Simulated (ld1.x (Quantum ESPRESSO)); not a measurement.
Logarithmic derivatives: hydrogen, ultrasoft

- Element: H
- Generator: ld1.x (Quantum ESPRESSO) 7.5
- Type: ultrasoft
- Functional: Wu–Cohen
- Relativity: scalar-relativistic
- Frozen core: none
- Valence charge: 1
- Reference configuration: 1s1
- Partial waves: 1s (bound): rcut 1.00, rcutus 1.35 bohr; 1s channel at -0.15 Ry: rcut 1.00, rcutus 1.35 bohr; 2p channel at 0.45 Ry: rcut 1.00, rcutus 1.16 bohr
- Local potential: all-electron potential smoothed inside 1.10 bohr (lloc = -2)
- Core correction: none
- Augmentation charge: built from norm-conserving waves at rcut, not smoothed further

The phase is arctan(r·u′/u) with u = r·R(r), unwrapped; energies in Ry, scanned from -2 to 5 Ry. A pole is an energy at which the radial function vanishes at the test radius. The pseudo phase is shifted by a multiple of π to meet the all-electron one at the reference energy, and phase errors are pseudo minus all-electron; the curves can meet again beyond the range given. Levels narrower than the energy grid can be missing from the lists of poles.

```json
{"channel": "s", "radius (bohr)": "1.50", "reference energy (Ry)": "-0.47", "poles, all-electron": "1.49", "poles, pseudo": "1.49", "unbroken range about the reference energy with phases within 0.05 rad": "the whole range", "phase error 1 Ry above the reference energy (rad)": "-0.000"}
{"channel": "p", "radius (bohr)": "1.50", "reference energy (Ry)": "0.45", "poles, all-electron": "none", "poles, pseudo": "none", "unbroken range about the reference energy with phases within 0.05 rad": "the whole range", "phase error 1 Ry above the reference energy (rad)": "+0.000"}
```

Phases in the s channel:

| E (Ry) | all-electron | pseudo |
| --- | --- | --- |
| -2.00 | 0.939 | 0.939 |
| -1.76 | 0.865 | 0.865 |
| -1.52 | 0.764 | 0.764 |
| -1.28 | 0.623 | 0.623 |
| -1.04 | 0.420 | 0.420 |
| -0.80 | 0.132 | 0.132 |
| -0.56 | -0.233 | -0.233 |
| -0.32 | -0.601 | -0.601 |
| -0.08 | -0.895 | -0.895 |
| 0.16 | -1.103 | -1.103 |
| 0.40 | -1.249 | -1.249 |
| 0.64 | -1.355 | -1.355 |
| 0.88 | -1.434 | -1.434 |
| 1.12 | -1.496 | -1.496 |
| 1.36 | -1.546 | -1.546 |
| 1.60 | -1.589 | -1.589 |
| 1.84 | -1.626 | -1.626 |
| 2.08 | -1.660 | -1.660 |
| 2.32 | -1.691 | -1.691 |
| 2.56 | -1.720 | -1.720 |
| 2.80 | -1.749 | -1.749 |
| 3.04 | -1.778 | -1.777 |
| 3.28 | -1.807 | -1.806 |
| 3.52 | -1.837 | -1.837 |
| 3.76 | -1.870 | -1.869 |
| 4.00 | -1.905 | -1.903 |
| 4.24 | -1.944 | -1.942 |
| 4.48 | -1.988 | -1.986 |
| 4.72 | -2.040 | -2.036 |
| 4.96 | -2.100 | -2.094 |

Run time: the calculation behind this needed 0.4 s (wall time) on one thread (processor not recorded).
